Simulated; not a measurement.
The nuclear charge of neutral neptunium is varied continuously with 93 electrons held in [Rn] 5f4 6d1 7s2. Calculated with a radial shooting solver on a logarithmic mesh with Libxc functionals: scalar-relativistic Kohn-Sham, PBE, spin-unpolarised, spherical densities, finite nucleus; Fermi nuclear charge, rms radius 5.7436 fm. By the Hellmann-Feynman theorem dE/dZ = E(electron-nucleus)/Z, the electronic potential at the nucleus (averaged over a nucleus of fixed radius). The scalar-relativistic energy here is not variational (the density holds large components alone), so the two differ by a part that grows with Z.

Z	E (hartree)	E(electron-nucleus)/Z (hartree)	HOMO	e(HOMO) (eV)	<r> HOMO (bohr)
92.75	-28550.3113	-779.915	6d	-0.776	3.555
93	-28748.2990	-783.490	6d	-2.270	3.250
93.25	-28947.2096	-787.070	6d	-3.959	3.040
93.5	-29147.0448	-790.656	6d	-5.808	2.879
93.75	-29347.8068	-794.250	6d	-7.796	2.750
94	-29549.4979	-797.853	6d	-9.910	2.642

The central difference of E at Z = 93 is -793.797 hartree, to compare with the third column; the second derivative is -14.8 hartree.

Time and hardware: 6 timed runs behind this took 0.25 to 0.26 s of wall time each (median 0.25 s), on one thread (processor not recorded).
